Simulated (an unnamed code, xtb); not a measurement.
## Ranking isomers of CH5FOSn

7 gas-phase structures of CH5FOSn, from a drawn sample of its isomers (lower ones may exist). Each was relaxed with GFN2-xTB; where two conformers were screened, the lower at r2SCAN-D4/def2-SVP is listed:

A. `FC[O][SnH3]`, a singlet
B. `[CH3][Sn@H]([OH])[F]`, a singlet
C. `O[C@H](F)[SnH3]`, a singlet
D. `C[O][SnH2][F]`, a singlet
E. `[OH][SnH2][CH2]F`, a singlet
F. a singlet given by its coordinates
G. `O[CH2][SnH2][F]`, a singlet

F (Å):

```
atom    x (Å)    y (Å)    z (Å)
   C  -0.3401  -0.4584   0.3460
   F   1.1559  -1.4138  -1.8351
   O   0.7972  -1.3903   0.5644
  Sn   0.2298   0.6281  -1.7006
   H  -0.3991   0.1564   1.2446
   H   0.4737  -2.2515   0.8700
   H   1.7577   1.1795  -0.8320
   H  -1.2575  -1.0499   0.2925
   H   1.1455  -1.4992  -0.4148
```

Close contacts (Å): C1–O3 1.49, C1–Sn4 2.39, F2–Sn4 2.25, C1–H5 1.09, C1–H8 1.09, O3–H6 0.97, O3–H9 1.04, Sn4–H7 1.84.

**Question.** Make a reasoned guess at their ranking by r2SCAN-D4/def2-SVP single-point energy.

**Answer.** Calculated order at r2SCAN-D4/def2-SVP: B (0.0), D (20.7), G (30.0), A (35.9), E (42.5), F (43.0), C (51.1) kcal/mol. Less than 1 kcal/mol parts E and F, so the order within that pair means little.

Energies above the lowest of each column, in kcal/mol; the last columns are at PBE0-D3(BJ)/def2-SVP geometries and were run for some of them only (a dash: not run or not comparable):

```
structure  GFN2-xTB  HF/STO-3G  r2SCAN-D4/def2-SVP  PBE0-D3(BJ)/def2-SVP  CCSD(T)/def2-SVP + ΔMP2/def2-TZVPP
        B       0.0        0.0                 0.0                   0.0                                 0.0
        D       6.9        4.8                20.7                  18.5                                23.9
        G      12.8       32.4                30.0                  26.5                                34.9
        A      14.8        3.9                35.9                     –                                   –
        E      28.5       12.4                42.5                     –                                   –
        F       7.5       86.7                43.0                     –                                   –
        C      28.8       20.1                51.1                     –                                   –
```

Every level run on B puts it lowest or level with the lowest. Some further structures that were screened fall inside this span and aren't listed. Flexible structures stand in one conformer each, not always the lowest. Frequencies (PBE0-D3(BJ)/def2-SVP) were run for B, D, G alone. The ΔMP2 step shifts differences by up to 6.0 kcal/mol, which makes them less sure. Atoms past krypton carry core potentials in the def2 sets, without spin–orbit terms. ΔMP2 is the change of the MP2 energy from the smaller to the larger basis.

Over these structures GFN2-xTB departs from r2SCAN-D4/def2-SVP by 7.4 kcal/mol on average once a common shift is removed. The r2SCAN-D4/def2-SVP energy: about 7.2 s on a shared host (unnamed code).

Hardware used for the timed runs behind this: 2 threads of Intel Xeon at 2.5 GHz (Skylake/Cascade Lake). The machines were shared, and the unnamed code was a development build.
